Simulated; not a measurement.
Ca2+, 18 electrons, occupied as [Ar].

Method: Dirac Kohn-Sham, BLYP, spin-unpolarised, spherical densities, point nucleus; computed with a radial shooting solver on a logarithmic mesh with Libxc functionals.

Energy parts (eV):
| part | energy |
|---|---|
| total | -18501.028 |
| kinetic | 18647.900 |
| electron-nucleus | -43680.783 |
| Hartree | 7509.175 |
| exchange-correlation | -977.321 |

Orbitals (lengths in bohr, moments of r in powers of bohr; <r^-3> diverges for s and p1/2):
| orbital | occ. | eigenvalue (eV) | <r^-3> | <r> |
|---|---|---|---|---|
| 1s1/2 | 2 | -3966.240 | - | 0.07684 |
| 2s1/2 | 2 | -429.7272 | - | 0.3644 |
| 2p1/2 | 2 | -352.7711 | - | 0.3261 |
| 2p3/2 | 4 | -349.0777 | 184.5 | 0.3286 |
| 3s1/2 | 2 | -62.0212 | - | 1.151 |
| 3p1/2 | 2 | -43.1665 | - | 1.254 |
| 3p3/2 | 4 | -42.7735 | 19.76 | 1.262 |
| 3d3/2 | 0 | -15.9729 | 1.167 | 1.768 |
| 3d5/2 | 0 | -15.9493 | 1.157 | 1.771 |
| 4s1/2 | 0 | -14.9567 | - | 3.214 |

The highest occupied level is 3p3/2 at -42.773 eV. Summed over all electrons, <r^2> = 15.39 bohr^2, which gives a Langevin (diamagnetic) susceptibility term of -12.2 x 10^-6 cm^3/mol.

The calculation behind this took 0.11 s of wall time on one thread (processor not recorded).
